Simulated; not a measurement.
Tm+, 68 electrons, occupied as [Xe] 4f13 6s1 (the NIST ground configuration). Calculated with a radial shooting solver on a logarithmic mesh with Libxc functionals: Dirac Kohn-Sham, XLYP, spin-unpolarised, spherical densities, finite nucleus; open shells fill j = l - 1/2 first; Fermi nuclear charge, rms radius 5.2256 fm.

Spin-orbit splittings of the eigenvalues, e(l+1/2) - e(l-1/2), with zeta = 2 splitting/(2l+1) and mean radii in bohr:

[
 {"shell": "2p", "occ.": "6", "splitting (eV)": "980.6", "zeta (eV)": "653.7", "<r> j=l-1/2": "0.07007", "<r> j=l+1/2": "0.07746"},
 {"shell": "3p", "occ.": "6", "splitting (eV)": "207.0", "zeta (eV)": "138.0", "<r> j=l-1/2": "0.2103", "<r> j=l+1/2": "0.2241"},
 {"shell": "3d", "occ.": "10", "splitting (eV)": "45.25", "zeta (eV)": "18.10", "<r> j=l-1/2": "0.1973", "<r> j=l+1/2": "0.2016"},
 {"shell": "4p", "occ.": "6", "splitting (eV)": "46.76", "zeta (eV)": "31.17", "<r> j=l-1/2": "0.5061", "<r> j=l+1/2": "0.5381"},
 {"shell": "4d", "occ.": "10", "splitting (eV)": "8.504", "zeta (eV)": "3.402", "<r> j=l-1/2": "0.5652", "<r> j=l+1/2": "0.5765"},
 {"shell": "4f", "occ.": "13", "splitting (eV)": "1.196", "zeta (eV)": "0.3418", "<r> j=l-1/2": "0.7959", "<r> j=l+1/2": "0.8187"},
 {"shell": "5p", "occ.": "6", "splitting (eV)": "5.722", "zeta (eV)": "3.814", "<r> j=l-1/2": "1.393", "<r> j=l+1/2": "1.509"},
 {"shell": "5d", "occ.": "0", "splitting (eV)": "0.2763", "zeta (eV)": "0.1105", "<r> j=l-1/2": "2.767", "<r> j=l+1/2": "2.868"},
 {"shell": "6p", "occ.": "0", "splitting (eV)": "0.4449", "zeta (eV)": "0.2966", "<r> j=l-1/2": "4.523", "<r> j=l+1/2": "4.818"}
]

Run time: the run behind this needed 0.28 s on one thread (processor not recorded).
